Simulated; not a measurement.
Results at the PBE0-D4/def2-TZVP geometry: HOMO–LUMO gap (B3LYP/def2-TZVPP) 4.48 eV; HOMO energy (PBE0/def2-TZVPP) -6.73 eV; LUMO energy (PBE/def2-TZVPP) -2.67 eV.

Each molecule was computed in one conformer, which needn't be the lowest.

**Question.** Which molecule gave them?
A. `O=C(/C=C/O)C(F)(F)F`
B. `CC(C)C(=O)/C=C(\O)c1ccccc1`
C. `O=C(CC(=O)C(F)(F)F)c1ccccc1`
D. `CC(=O)CC(=O)C(C)C`

**Answer.** B. The others give `O=C(/C=C/O)C(F)(F)F`: 5.41, -7.92, -2.99; `CC(=O)CC(=O)C(C)C`: 5.59, -7.29, -2.30; `O=C(CC(=O)C(F)(F)F)c1ccccc1`: 5.37, -7.97, -3.04.

B3LYP here is the variant with VWN-RPA as its local correlation; programs differ in this.

Wall time of a run on species here: PBE0-D4/def2-TZVP vibrational analysis, 2.3 min. It ran on one NVIDIA H100 GPU, with 2 threads of AMD EPYC 7R13. Shared host and GPU; development build.
